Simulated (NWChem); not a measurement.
```
                    SMILES       formula       geometry optimised at
-  -----------------------  ------------  --------------------------
A                  [F][Ga]  GaF, singlet  B3LYP/6-31G* (spherical d)
B             FC(Cl)(Cl)Cl         CCl3F               PBE0/def2-SVP
C  [Cl][Hf]([Cl])([F])[Cl]        HfCl3F               PBE0/def2-SVP
D  [Cl][Ge]([Cl])([F])[Cl]        GeCl3F               PBE0/def2-SVP
```

Problem. Rank by static isotropic polarisability, lowest first, as NWChem gives it at PBE/def2-SVPD; def2 core potentials past Kr.

Solution. A (33.3 bohr³), B (58.9 bohr³), D (71.9 bohr³), C (83.4 bohr³)
